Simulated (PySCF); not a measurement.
## [Cm(NH3)3]3+: from a saddle point downhill

PySCF 2.14.0, UKS PBE0, Cm Stuttgart RSC 1997 with ECP60, N def2-SVP, H def2-SVP; non-relativistic Hamiltonian with scalar-relativistic core potentials where named; density fitting; no spin-orbit coupling. Relaxed within the symmetry of its start, the geometry (C3h) is

```xyz
13

Cm    0.0000    0.0000    0.0000
N     2.4515    0.0013    0.0000
H     2.8946   -0.4685    0.8102
H     2.8946   -0.4685   -0.8102
H     2.8961    0.9364    0.0000
N    -1.2269    2.1224    0.0000
H    -1.0415    2.7410    0.8102
H    -1.0415    2.7410   -0.8102
H    -2.2590    2.0399    0.0000
N    -1.2246   -2.1237    0.0000
H    -1.8530   -2.2725    0.8102
H    -1.8530   -2.2725   -0.8102
H    -0.6371   -2.9763    0.0000
```

and its lowest harmonic modes are -56, -40, -40, -11, 89, 89 cm⁻¹ (negative: unstable). It was moved along the lowest mode and relaxed again, within the group C3 that the move left.

Q: Where does it end, and how much lower?

A: In C3, 0.112 eV lower, after 12 steps:
```xyz
13

Cm    0.0000    0.0000    0.8169
N     2.2391   -0.0003   -0.1414
H     2.9419   -0.5135    0.4222
H     2.3415   -0.4211   -1.0818
H     2.6702    0.9350   -0.2526
N    -1.1193    1.9393   -0.1414
H    -1.0262    2.8045    0.4222
H    -0.8061    2.2383   -1.0818
H    -2.1448    1.8450   -0.2526
N    -1.1198   -1.9390   -0.1414
H    -1.9157   -2.2910    0.4222
H    -1.5354   -1.8172   -1.0818
H    -0.5254   -2.7800   -0.2526
```

Q: How do the contacts change?

A: 
```tsv
contact	saddle (Å)	end (Å)
Cm1–N2 (NH3)	2.451	2.436
Cm1–N6 (NH3)	2.451	2.436
Cm1–N10 (NH3)	2.451	2.436
```


Q: Is the end a minimum?

A: Probably not: 2 of the modes stay unstable (below −25 cm⁻¹), though so soft as to be near the noise; lowest modes -29, -29, 19, 63, 79, 79 cm⁻¹.

Open shells may have lower solutions than the one found.

State: octet.

Time and hardware: 4 timed runs behind this (inputs of 13 atoms) took 68 s to 5.8 min of wall time each, on 4 threads of Arm Neoverse V1. The hosts were shared, so the times are rough.
